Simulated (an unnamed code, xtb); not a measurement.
# Relative energy of two structures of CH8InSi2+

Structure I is a singlet given by its coordinates and structure II is a singlet given by its coordinates. Both are isolated ions in the gas phase, relaxed with r2SCAN-D4/def2-SVP.

I (Å):

```xyz
12

C    -2.0078   -1.2944   -1.2645
In   -0.0863    1.7451   -0.2308
Si   -1.7241   -0.2472    0.2570
Si    1.5393    3.7461   -0.6634
H    -2.7014   -2.1063   -0.9863
H    -1.0800   -1.7588   -1.6301
H    -2.4724   -0.7242   -2.0825
H    -2.9371    0.4624    0.7550
H    -1.0320   -0.9525    1.3736
H     1.0155    4.4458   -1.8678
H     2.8808    3.1424   -0.8872
H     1.4843    4.5893    0.5615
```

Close contacts (Å): C1–Si3 1.87, In2–Si3 2.62, In2–Si4 2.61, C1–H5 1.10, C1–H6 1.10, C1–H7 1.10, Si3–H8 1.49, Si3–H9 1.49, Si4–H10 1.49, Si4–H11 1.49, Si4–H12 1.49.

II (Å):

```xyz
12

C    -1.0650    0.6726    0.9996
In    1.7446    2.6613    0.7039
Si    0.3893   -0.2675    1.7373
Si   -0.8231    2.5336    1.1053
H     0.4687   -1.7085    1.3936
H     0.5376    0.0050    3.1929
H    -1.1912    0.3821   -0.0590
H    -2.0013    0.3934    1.5184
H    -1.5134    3.3479    0.0707
H    -1.0052    3.0824    2.4772
H     3.4220    2.7950    0.4277
H     1.6295    0.4032    1.1043
```

Close contacts (Å): C1–Si3 1.88, C1–Si4 1.88, In2–Si4 2.60, C1–H7 1.10, C1–H8 1.11, In2–H11 1.71, In2–H12 2.30, Si3–H5 1.48, Si3–H6 1.49, Si3–H12 1.55, Si4–H9 1.49, Si4–H10 1.49.

Task: Which of the two would you expect CCSD(T)/def2-SVP + ΔMP2/def2-TZVPP electronic energies to favour?

Result: Structure I; the calculation gives E(II) − E(I) = +0.362 eV.

Level by level:

```tsv
level	geometry	E(II) − E(I) (eV)	departure from the last row (eV)	job, with rough time for the two
r2SCAN-D4/def2-SVP	r2SCAN-D4/def2-SVP	+0.362	0.000	optimisation, 40 s
HF/def2-SVP	r2SCAN-D4/def2-SVP	+0.535	+0.172	part of the CCSD(T) run
MP2/def2-SVP	r2SCAN-D4/def2-SVP	+0.342	−0.020	part of the CCSD(T) run
CCSD(T)/def2-SVP	r2SCAN-D4/def2-SVP	+0.406	+0.044	single point
CCSD(T)/def2-SVP + ΔMP2/def2-TZVPP	r2SCAN-D4/def2-SVP	+0.362		single point, 23 s
```

The levels shown agree on the order. The largest departure from CCSD(T)/def2-SVP + ΔMP2/def2-TZVPP is that of HF/def2-SVP, 0.172 eV. A small imaginary or near-zero mode remains, so no thermal terms are given. Levels run at GFN2-xTB geometries aren't shown. The last row adds to CCSD(T) the change of the MP2 difference between the two basis sets, here −0.044 eV.

The correlated steps freeze 15 core orbitals; the filled d shell of In is correlated, in a basis made for valence electrons. Atoms past krypton carry core potentials in the def2 sets and no spin–orbit term is included. Run with the unnamed code; the last row on 2 threads of Intel(R) Xeon(R) 6975P-C (Granite Rapids) on a shared host.
